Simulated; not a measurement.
Reactions of Cl2IIn (`[Cl][In]([Cl])[I]`).

Program: an electronic-structure code. Geometries: PBE0-D4/def2-TZVP. ΔE: electronic, gas phase. CCSD(T)/CBS is the MP2 limit (def2-TZVPP, def2-QZVPP) plus CCSD(T) − MP2 in def2-TZVPP, frozen cores. This one scheme is used for every species, atoms too. No spin–orbit coupling; open shells (•) take unrestricted orbitals. Spin–orbit coupling would lower the free atoms: a little for Cl; strongly for I, In. Elements past krypton have def2 core potentials. For I, In outer-core shells are correlated without core-valence functions, so the limit isn't a true one: a few kJ/mol of doubt a bond, and 10 to 20 or more in all where bonds break to atoms. Each species was taken in one conformer, which may not be the lowest. Close contacts that the SMILES don't draw, and that count in the energies: H···B 1.43 Å in `IB1BC1`.

(1) Order these by ΔE at CCSD(T)/CBS, lowest first. (Estimate.)
A. `[Cl][In]([Cl])[I]` + `NB1BC1` → `[NH2][In]([Cl])[Cl]` + `IB1BC1`
B. `[Cl][In]([Cl])[I]` + `[CH3][AlH][CH3]` → `[Cl][InH][I]` + `[CH3][Al]([CH3])[Cl]`
C. `[Cl][In]([Cl])[I]` + HCl → `[Cl][In]([Cl])[Cl]` + HI
D. `[Cl][In]([Cl])[I]` + CH₃SH → `C[S][In]([Cl])[Cl]` + HI
E. `[Cl][In]([Cl])[I]` + H₂ → `[Cl][InH][I]` + HCl
F. `[Cl][In]([Cl])[I]` → 2 Cl• + I• + In•
G. `[Cl][In]([Cl])[I]` + CH₄ → `[CH3][In]([Cl])[I]` + HCl
H. `[Cl][In]([Cl])[I]` + ethylene → `C=[CH][In]([Cl])[Cl]` + HI

Largest T1 diagnostic: 0.015, for In•.

Results:

(1) B (-18.0 kcal/mol), C (+9.4 kcal/mol), D (+13.0 kcal/mol), E (+20.7 kcal/mol), G (+27.6 kcal/mol), H (+34.3 kcal/mol), A (+38.4 kcal/mol), F (+223.7 kcal/mol).

Wall-clock times of runs on species here (2 to 10 atoms): PBE0-D4/def2-TZVPP single point (17 runs), 0.05 to 5 s each; PBE0-D4/def2-TZVP relaxation (17 runs), 0.15 to 99 s each; MP2/def2-QZVPP single point (11 runs), 6.5 to 32 s each; PBE0-D4/def2-TZVP vibrational analysis (16 runs), 0.15 s to 3.2 min each. They ran on 2 to 4 threads of various AMD EPYC, Arm Neoverse and Intel Xeon processors (where recorded). Some hosts were shared with other jobs. The program was a development build.
